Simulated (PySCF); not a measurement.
Simulated absorption spectrum

C₄H₃F₃OSi.
Structure used (GFN2-xTB), in Å, numbered top down from 1:
```xyz
12
C4H3F3OSi angstrom
C      2.523   -0.197   -1.078
C      1.794    0.072   -0.159
Si     0.648    0.471    1.229
C     -1.013    0.912    0.347
O     -1.587    1.961    0.434
C     -1.610   -0.217   -0.526
F     -2.867   -0.003   -0.914
F     -0.872   -0.402   -1.632
F     -1.594   -1.382    0.147
H      3.160   -0.431   -1.883
H      0.388   -0.701    2.063
H      1.031    1.682    1.947
```

Level of theory: TDDFT PBE0/def2-SVPD, vertical, gas phase, core orbitals frozen in the response (PySCF).

Each state is given a Gaussian of 0.5 eV full width at half maximum, with ε(max) = 2.175×10⁸ f / Δν̃ (Δν̃ the width in cm⁻¹). The width is an assumption, not a result. The curve ends short of the highest state used, and states not computed would add to its high-energy end.

(E (eV), ε (L mol⁻¹ cm⁻¹)): (2.60, 0), (2.72, 2), (2.85, 8), (2.97, 26), (3.09, 61), (3.22, 106), (3.34, 127), (3.47, 107), (3.59, 66), (3.72, 27), (3.84, 9), (3.96, 2), (4.09, 0), (4.21, 0), (4.34, 0), (4.46, 0), (4.58, 0), (4.71, 2), (4.83, 11), (4.96, 44), (5.08, 130), (5.21, 322), (5.33, 567), (5.45, 763), (5.58, 814), (5.70, 833), (5.83, 1148), (5.95, 1805), (6.08, 2511), (6.20, 2687)

Question: Locate the maxima and give the states behind the curve.

Answer: 370 nm (3.35 eV), ε about 130, made up of S1 (100%); 223 nm (5.56 eV), ε about 810, made up of S3 (88%) (hardly more than a shoulder); 201 nm (6.18 eV), ε about 2700, made up of S5 (88%) (ε in L mol⁻¹ cm⁻¹; maxima over ε = 5, shares over 10%). The states used: S1 3.35 eV (f 0.0024); S2 5.26 eV (f 0.0009); S3 5.51 eV (f 0.014); S4 5.95 eV (f 0.0031); S5 6.15 eV (f 0.044); S6 6.34 eV (f 0.0026); S7 6.73 eV (f 0.071); S8 6.80 eV (f 0.0012).

Question: On this curve, what absorbance would a 10⁻⁵ mol/L sample give at 254 nm over a 1 cm path?

Answer: 254 nm is 4.881 eV, where ε is about 19 L mol⁻¹ cm⁻¹, so A = ε c l ≈ 0.00019 (Beer–Lambert, with the gas-phase spectrum and the assumed width).

Question: Does any computed singlet lie in the visible range?

Answer: No computed singlet lies in the visible range (380 to 750 nm); the lowest, at 370 nm, stands 0.08 eV above its violet end (3.26 eV); a Tamm–Dancoff triplet lies at 474 nm, without intensity as long as spin–orbit coupling is left out.

Question: What would ε be at 6.18 eV, the highest of these maxima, with half the width (0.25 eV)?

Answer: About 4710 L mol⁻¹ cm⁻¹ against 2690, a factor of about 1.7; a lone state at its own centre would give exactly 2.

One conformer stands for the species.

Time and hardware: the TDDFT PBE0/def2-SVPD run behind this (12 atoms in its input) needed 2 min (wall time) on one thread of Intel Xeon at 2.5 GHz, with a peak memory of 0.86 GiB. The host was shared with other jobs, which can slow a run.
